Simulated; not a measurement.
One change: `C[SiH2][AlH][CH2]O` becomes `[CH3][AlH][SiH2]C`.

PBE0-D4/def2-TZVP geometries, multiplicity 1. Each molecule was computed in one conformer, which needn't be the lowest.

| property | `C[SiH2][AlH][CH2]O` |
| --- | --- |
| LUMO energy (PBE/def2-TZVPP) / eV | -2.35 |
| LUMO energy (PBE0/def2-TZVPP) / eV | -1.59 |
| HOMO–LUMO gap (PBE/def2-TZVPP) / eV | 3.53 |
| HOMO–LUMO gap (ωB97M-V/def2-TZVPP) / eV | 9.01 |
| HOMO–LUMO gap (PBE0/def2-TZVPP) / eV | 5.38 |
| LUMO energy (B3LYP/def2-TZVPP) / eV | -1.79 |

Question: What does the change do to each property? (Estimate.)

Answer: The calculation gave: 
```tsv
property	`[CH3][AlH][SiH2]C`	shift
LUMO energy (PBE/def2-TZVPP) / eV	-2.35	0.00
LUMO energy (PBE0/def2-TZVPP) / eV	-1.60	-0.01
HOMO–LUMO gap (PBE/def2-TZVPP) / eV	3.61	0.08
HOMO–LUMO gap (ωB97M-V/def2-TZVPP) / eV	9.04	0.03
HOMO–LUMO gap (PBE0/def2-TZVPP) / eV	5.43	0.05
LUMO energy (B3LYP/def2-TZVPP) / eV	-1.79	0.00
```

B3LYP here is the variant with VWN-RPA as its local correlation; programs differ in this.

Positive LUMOs are unbound, so they and the gaps depend on the basis.

Wall times of runs on species here (13 to 14 atoms): PBE0-D4/def2-TZVPP single point (2 runs), 3.2 to 5.5 s each; PBE0-D4/def2-TZVP vibrational analysis, 2.6 min. They ran on 4 threads of Arm Neoverse V1 (where recorded). Some hosts were shared with other jobs. The program was a development build.
